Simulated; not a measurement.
Values are calculated unless marked as measured or tabulated.
Effect of the nuclear size on neutral californium, [Rn] 5f10 7s2. Level of theory: Dirac Kohn-Sham, relativistic LDA (MacDonald-Vosko exchange, VWN5 correlation), spin-unpolarised, spherical densities, finite nucleus; open shells are shared between the two j in proportion to 2j + 1; Fermi nuclear charge, rms radius 5.84 fm (a radial shooting solver on a logarithmic mesh with Libxc functionals). The rms radius is varied about that value; shifts are against it.

| rms radius (fm) | total energy shift (eV) | density at nucleus (e/bohr^3) | 1s1/2 shift (meV) | 2s1/2 shift (meV) | 6s1/2 shift (meV) | 6p1/2 shift (meV) | 7s1/2 shift (meV) | 5f7/2 shift (meV) | 7p1/2 (empty) shift (meV) |
|---|---|---|---|---|---|---|---|---|---|
| 5.0605 | -161 | 1.108e+07 | -60800 | -10900 | -36.1 | 0.253 | -1.67 | 5.20 | 1.09 |
| 5.5689 | -57.5 | 1.04e+07 | -21700 | -3900 | -12.9 | 0.088 | -0.593 | 1.85 | 0.388 |
| 5.8435 | 0 | 1.008e+07 | 0.000 | 0.000 | 0.000 | 0.000 | 0.000 | 0.000 | 0.000 |
| 6.0305 | 39.7 | 9.874e+06 | 15000 | 2690 | 8.87 | -0.059 | 0.409 | -1.28 | -0.268 |
| 6.7259 | 191 | 9.188e+06 | 72000 | 12900 | 42.7 | -0.272 | 1.97 | -6.15 | -1.29 |

Slopes of the eigenvalues against <r^2> in GHz/fm^2, as finite differences over the two radii next to the reference (eigenvalue slopes, not the field-shift constants of lines): 1s1/2 1650000, 2s1/2 297000, 6s1/2 981, 6p1/2 -6.62, 7s1/2 45.3, 5f7/2 -141, 7p1/2 (empty) -29.6.

Timing: 5 timed runs behind this needed 0.21 s of wall time each, on one thread (processor not recorded).
